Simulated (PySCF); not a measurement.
[Ti(CN)6]3- holds Ti(III), d1, at total charge -3. The structure is a model geometry with rigid ligands and bond lengths from ionic radii, not a minimum; coordination octahedral, point group Oh, metal–donor distances 2.07 Å.

The d shell alone is too small an active space for [Ti(CN)6]3- (an active orbital has only 0.69 squared overlap with the free ion's shell): its levels, fitted parameters, g values and moments show what this model gives and aren't sound predictions.

```
13

Ti    0.0000    0.0000    0.0000
C     1.4637   -0.8451    1.1951
N     2.2875   -1.3207    1.8677
C     0.0000    1.6901    1.1951
N     0.0000    2.6414    1.8677
C    -1.4637   -0.8451    1.1951
N    -2.2875   -1.3207    1.8677
C     1.4637    0.8451   -1.1951
N     2.2875    1.3207   -1.8677
C    -1.4637    0.8451   -1.1951
N    -2.2875    1.3207   -1.8677
C     0.0000   -1.6901   -1.1951
N     0.0000   -2.6414   -1.8677
```

Method (PySCF 2.14, density fitting): CASSCF(1,5) with orbitals averaged over all microstates of the shell, strongly contracted NEVPT2 on the averaged canonical orbitals; basis x2c-TZVPall on the metal, x2c-SVPall elsewhere; spin-free X2C; IEF-PCM water; spin-orbit coupling by state interaction with the mean-field operator over all roots.

Question: Which term lies lowest, and with what spin?

Answer: 2T2g (S = 1/2, orbital degeneracy 3), orbital occupations from the lowest 0.3 0.3 0.3 0.0 0.0, by NEVPT2.

Question: Where do the spin-allowed transitions within the shell lie?

Answer: By NEVPT2: 2Eg at 35329 cm⁻¹ (283 nm). All are electric-dipole forbidden at this geometry.

Question: What ligand-field parameters describe the result?

Answer: At NEVPT2 level: orbital energies 0, 0, 0, 35329, 35329 cm⁻¹; ζ = 122 cm⁻¹ (free ion 152).

Question: What are the magnetic parameters?

Answer: Degenerate or low-lying orbital states mix with the ground state, so no spin-only Hamiltonian applies. The lowest spin-orbit level is 4-fold; the next lies at 165.6 cm⁻¹. μeff is 1.96 μB at 300 K and 0.50 μB at 10 K; the spin-only value is 1.73 μB.

The ground state is orbitally degenerate in this regular structure, which would distort (Jahn–Teller), so its moment is that of the undistorted model. NEVPT2 lifts 2Eg from 30961 to 35329 cm⁻¹; on the d shell alone such lifts tend to overshoot. NEVPT2 on the d shell alone tends to put d–d bands too high for such charged or covalently bound ions.

The job took 44 s on one thread of Arm Neoverse N1 (shared host), with 216 basis functions and a peak of 0.6 GiB, launched as `OMP_NUM_THREADS=1 python lf_run.py task.json out`.
